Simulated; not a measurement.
Calculated with an electronic-structure code (gas phase, PBE0-D4/def2-TZVP geometries, no zero-point term in ΔE). CBS: MP2 limit from def2 TZ/QZ plus the TZ coupled-cluster correction, frozen cores. This one scheme is used for every species. Functionals use def2-TZVPP. Each species was taken in one conformer, which may not be the lowest.

`COc1cccc(C(=O)O)c1` + H₂ → anisole + `O=CO`  (hydrogenolysis of a C–C bond)

```json
{"level": "PBE0-D4", "ΔE (eV)": "-0.16"}
{"level": "B2PLYP", "ΔE (eV)": "-0.25"}
{"level": "r2SCAN", "ΔE (eV)": "-0.14"}
{"level": "MP2/def2-TZVPP", "ΔE (eV)": "-0.11"}
{"level": "SCS-MP2/def2-TZVPP", "ΔE (eV)": "-0.19"}
{"level": "CCSD(T)/def2-TZVPP", "ΔE (eV)": "-0.19"}
{"level": "SCS-MP2/def2-QZVPP", "ΔE (eV)": "-0.20"}
{"level": "CCSD/CBS(def2)", "ΔE (eV)": "-0.26"}
```

Question: What does CCSD(T)/CBS give? (Estimate.)

Answer: the program gave: -0.19 eV. The listed levels differ from it by 0.03, -0.06, 0.05, 0.08, 0.00, 0.00, -0.01, -0.07 eV.

Largest T1 diagnostic among the species: 0.016.

The D4 term adds +0.14 eV with B3LYP and +0.08 eV with PBE0; it sums over pairs of atoms, weighted by their polarisabilities, and B3LYP, whose exchange is more repulsive, gets the larger term. At CCSD(T), def2-SVP lies +0.05 eV from the extrapolated value and def2-TZVPP −0.00 eV.

B3LYP here is the variant with VWN-RPA as its local correlation; programs differ in this.

CCSD(T)/CBS has its own doubt, a few kJ/mol and more with outer-core shells, so smaller differences from it don't rank the levels.

Wall times of runs on species here (2 to 19 atoms): PBE0-D4/def2-TZVPP single point (4 runs), 0.05 to 12 s each on 2 to 4 threads, plus one NVIDIA H100 GPU for 2 of the runs; CCSD(T)/def2-QZVPP single point (2 runs), 0.15 s to 8 min each on 2 threads. They ran on AMD EPYC or AMD EPYC 7R13 (where recorded). Some hosts and some GPUs were shared with other jobs. The program was a development build.
